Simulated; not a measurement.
Reaction (formal exchange of groups at the Si–C bond): `C[SiH2]C1=C(F)C1` + `[CH3][GeH2][F]` → `C[SiH2][GeH2][F]` + `CC1=C(F)C1`

Gas-phase electronic energies from the program, PBE0-D4/def2-TZVP geometries. CCSD(T)/CBS adds triple-zeta CCSD(T) − MP2 to the extrapolated MP2 energy (def2 sets, frozen cores). DFT in def2-TZVPP. For Ge outer-core shells are correlated without core-valence functions, which leaves a few kJ/mol of doubt a bond. Scalar relativity is left out up to krypton. One conformer a species, not always the lowest.

```
          level  ΔE (kcal/mol)
      revPBE-D4            6.0
      r2SCAN-D4            8.4
         revPBE            5.6
        r2SCANh            8.4
        r2SCAN0            8.4
  CCSD/def2-SVP            7.2
CCSD/def2-TZVPP            9.9
 CCSD/CBS(def2)            9.7
```

Problem. What does CCSD(T)/CBS give? (An estimate is asked.)

Solution. Computed: +9.9 kcal/mol. The listed levels differ from it by -3.9, -1.5, -4.3, -1.5, -1.5, -2.7, 0.0, -0.2 kcal/mol.

Problem. What do rigid-rotor, harmonic-oscillator terms from PBE0-D4/def2-TZVP frequencies (298.15 K, 1 bar) make of the CCSD(T)/CBS value? (Best estimate.)

Solution. The calculation gave: ΔZPE = +0.6 kcal/mol, ΔH = +10.5 kcal/mol, ΔS = 1 J/(mol·K), ΔG = +10.4 kcal/mol. Modes under 50 cm⁻¹ make the entropy rough.

Largest T1 diagnostic among the species: 0.012.

From BLYP to BHLYP (50 % exact exchange), in def2-TZVPP and without D4, ΔE moves by +1.7 kcal/mol. At CCSD(T), def2-SVP lies −2.6 kcal/mol from the extrapolated value and def2-TZVPP +0.2 kcal/mol. Leaving LDA and LC-ωPBE aside and taking each functional with its dispersion term where it has one, the values, not all of them listed here, spread over 3.9 kcal/mol, from PBE-D4 to ωB97M-V.

CCSD(T)/CBS has its own doubt, a few kJ/mol and more with outer-core shells, so smaller differences from it don't rank the levels.

Wall-clock times of runs on species here (8 to 13 atoms): revPBE-D4/def2-TZVPP single point (4 runs), 1.6 to 2.7 s each; PBE0-D4/def2-TZVPP single point (4 runs), 2.1 to 4 s each; r2SCAN-D4/def2-TZVPP single point (4 runs), 3.8 to 6.5 s each; B97M-V/def2-TZVPP single point (4 runs), 7.5 to 13 s each; PBE0-D4/def2-TZVP relaxation (4 runs), 12 to 48 s each; PBE0-D4/def2-TZVP vibrational analysis (4 runs), 66 s to 4 min each. They ran on 2 to 4 threads of Arm Neoverse V1 or Arm Neoverse V2 (where recorded). Some hosts were shared, and the program was a development build.
